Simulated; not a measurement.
def2 core potentials replace the inner electrons of Sn.

Species: [(C2H5Sn)11SnO14(OH)6]2+, ethyl lost from a six-coordinate tin (charge 2, multiplicity 2).

**Question.** Give a relaxed geometry from PBE-D3(BJ)/def2-SVP.

**Answer.** One answer among several that fit: the end point of this relaxation, one of several conformers.
Cartesian coordinates (Å) in one orientation:
```xyz
115

Sn     3.741    -0.267     0.063
Sn     2.089     2.579     0.468
Sn    -1.184     2.576     0.070
Sn    -2.818    -0.253     0.492
Sn    -1.179    -3.087     0.108
Sn     2.089    -3.099     0.499
O      3.057     1.096     1.583
O      0.315     2.652     1.585
O     -2.027     1.339     1.606
O     -2.022    -1.811     1.624
O      0.323    -3.132     1.627
O      3.063    -1.597     1.604
Sn     2.400    -0.226     3.164
Sn    -0.548     1.483     3.178
Sn    -0.550    -1.933     3.197
O      0.418    -0.231     2.374
O      1.424     1.485     4.186
O     -1.378    -0.219     4.272
O      1.353    -1.827     4.292
O      2.891     1.290    -1.043
O      0.578     2.640    -1.054
O     -2.124     1.071    -1.035
O     -2.132    -1.613    -1.023
O      0.580    -3.198    -1.021
O      2.903    -1.848    -1.026
Sn     1.437     1.421    -2.616
Sn    -1.517    -0.278    -2.605
Sn     1.440    -1.989    -2.609
O      0.454    -0.288    -1.798
O     -0.475     1.315    -3.683
O     -0.460    -1.852    -3.685
O      2.396    -0.284    -3.609
C      5.892    -0.111    -0.096
C      6.346     1.343     0.003
H      6.151    -0.585    -1.065
H      6.293    -0.750     0.717
H      7.452     1.402    -0.075
H      5.923     1.963    -0.813
H      6.057     1.803     0.969
C      3.080     4.499     0.537
C      2.220     5.609    -0.062
H      4.036     4.351    -0.005
H      3.318     4.665     1.606
H      2.757     6.578    -0.007
H      1.976     5.424    -1.127
H      1.264     5.734     0.487
C     -2.253     4.419    -0.300
C     -2.397     4.678    -1.798
H     -1.679     5.212     0.220
H     -3.228     4.311     0.214
H     -2.947     5.625    -1.974
H     -1.412     4.773    -2.299
H     -2.963     3.872    -2.307
C     -4.977    -0.168     0.573
C     -5.519     1.149     0.023
H     -5.240    -0.331     1.637
H     -5.326    -1.052     0.001
H     -6.627     1.164     0.086
H     -5.147     2.022     0.598
H     -5.246     1.303    -1.040
C     -2.348    -4.906     0.056
C     -3.779    -4.673     0.535
H     -1.792    -5.627     0.689
H     -2.296    -5.266    -0.991
H     -4.354    -5.622     0.498
H     -3.815    -4.302     1.578
H     -4.314    -3.941    -0.103
C      3.129    -4.958     0.872
C      3.222    -5.237     2.370
H      4.121    -4.849     0.390
H      2.564    -5.735     0.320
H      3.757    -6.192     2.550
H      3.782    -4.443     2.904
H      2.220    -5.329     2.836
C     -1.439     3.083     4.355
C     -2.086     4.164     3.499
H     -0.605     3.474     4.971
H     -2.160     2.584     5.033
H     -2.523     4.958     4.140
H     -1.347     4.651     2.831
H     -2.905     3.757     2.872
C     -1.503    -3.516     4.343
C     -2.929    -3.178     4.762
H     -0.838    -3.705     5.208
H     -1.452    -4.398     3.674
H     -3.401    -4.043     5.273
H     -2.961    -2.333     5.480
H     -3.567    -2.919     3.892
H      1.424     1.462     5.165
H     -2.280    -0.222     4.643
H      1.830    -2.643     4.544
C      2.317     3.032    -3.780
C      1.316     4.108    -4.185
H      2.806     2.552    -4.651
H      3.121     3.421    -3.123
H      1.826     4.939    -4.716
H      0.544     3.716    -4.877
H      0.803     4.545    -3.304
C     -3.366    -0.244    -3.746
C     -3.834     1.166    -4.088
H     -4.090    -0.792    -3.111
H     -3.174    -0.856    -4.650
H     -4.810     1.139    -4.615
H     -3.965     1.789    -3.179
H     -3.124     1.686    -4.763
C      2.353    -3.574    -3.786
C      2.929    -4.701    -2.938
H      3.129    -3.060    -4.388
H      1.561    -3.922    -4.479
H      3.384    -5.480    -3.584
H      3.724    -4.333    -2.259
H      2.148    -5.194    -2.325
H     -0.950     2.144    -3.880
H     -0.913    -2.621    -4.079
H      2.423    -0.284    -4.585
```
